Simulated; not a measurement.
Fr45+, configuration [Kr] 4d6.

All-electron calculation, non-relativistic Kohn-Sham, LDA (Slater exchange, Perdew-Wang correlation), spin-unpolarised, spherical densities, point nucleus; relativity is left out, which matters for an element this heavy. Program: a radial shooting solver on a logarithmic mesh with Libxc functionals.

Energy parts (eV):
part                       energy
total                  -574863.87
kinetic                 574754.37
electron-nucleus      -1269222.89
Hartree                 127796.74
exchange-correlation     -8192.08

Orbitals (lengths in bohr, moments of r in powers of bohr; <r^-3> diverges for s and p1/2):
orbital,occ.,eigenvalue (eV),<r^-3>
1s,2,-91452.78,-
2s,2,-17397.97,-
2p,6,-16873.35,23610
3s,2,-5801.858,-
3p,6,-5554.920,5413
3d,10,-5097.649,974.5
4s,2,-2675.497,-
4p,6,-2563.635,1731
4d,6,-2362.865,300.0

The highest occupied level is 4d at -2362.9 eV. Virial ratio -V/T = 2.00019. For comparison, the ionisation energy in NIST's Atomic Spectra Database is 2384 eV (theoretical). In exact Kohn-Sham theory the highest level is minus the ionisation energy, but local and semilocal functionals leave it too shallow, through self-interaction and a potential that decays too fast; potentials with the right tail come closer. Summed over all electrons, <r^2> = 2.505 bohr^2, which gives a Langevin (diamagnetic) susceptibility term of -1.98 x 10^-6 cm^3/mol.

Beside tabulated values, note that spin-unpolarised runs miss the spin-polarisation part of the exchange energy of open shells.

Cost: the calculation behind this needed 0.11 s of wall time on one thread (processor not recorded).
